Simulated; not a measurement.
Input (CCSD(T)/def2-QZVPPD):
A basis named .json is the Basis Set Exchange file of that set.

Input:
```yaml
crystal:
  periodic: [false, false, false]
  atoms:
    - {symbol: Tc, position_ang: [0.00000000, 0.00000000, 0.00000000]}
basis:
  gaussian:
    orbitals: def2-QZVPPD.json
total_charge: 1
magnetization: {spin_polarized: true, initial_magnetization: 6}
correlation: {method: ccsd_t, electrons: outside_noble_gas}
scf: {lower_state_search: full}
```

Output:

```
Functional definition: HF
integrals: 0.12 GiB planned
597 factors; integrals over basis functions are off by at most 1.1e-4 eV
mean field: 0.15 GiB planned
mean field evaluation 1: about -2173.7674 eV, gradient 1.7e1 eV
mean field evaluation 2: about -2173.7695 eV, gradient 1.7e1 eV
mean field evaluation 4: about -2174.4617 eV, gradient 2.5e-1 eV
mean field evaluation 8: about -2174.4626 eV, gradient 5.1e-4 eV
mean field evaluation 16: about -1760.5483 eV, gradient 1.2e2 eV
mean field evaluation 32: about -2174.1422 eV, gradient 8.9e0 eV
mean field -2174.46257984 eV, -79.9100259056 hartree, gradient 8.4e-7 eV, S^2 12.001300; 4 other end points of the search recorded, 0 dependent functions left out
4 core orbitals not correlated
reference -2174.46257984 eV, -79.9100259056 hartree; 6, 0 occupied and 78, 84 virtual orbitals, 597 factors
second order -2.26717708 eV of doubles, -0.00000000 eV of singles
coupled cluster: 0.32 GiB planned
cycle   1  -2.43842884 eV  change   -1.7e-1 eV  update   2.1e-2
cycle   2  -2.46385875 eV  change   -2.5e-2 eV  update   6.3e-3
cycle   3  -2.46373265 eV  change    1.3e-4 eV  update   1.4e-3
cycle   4  -2.46361437 eV  change    1.2e-4 eV  update   9.7e-5
cycle   5  -2.46361816 eV  change   -3.8e-6 eV  update   1.4e-5
cycle   6  -2.46361852 eV  change   -3.7e-7 eV  update   1.6e-6
perturbative correction -0.05038085 eV, -0.0018514619 hartree
Total energy: -2176.97657921 eV, -80.0024136784 hartree
```
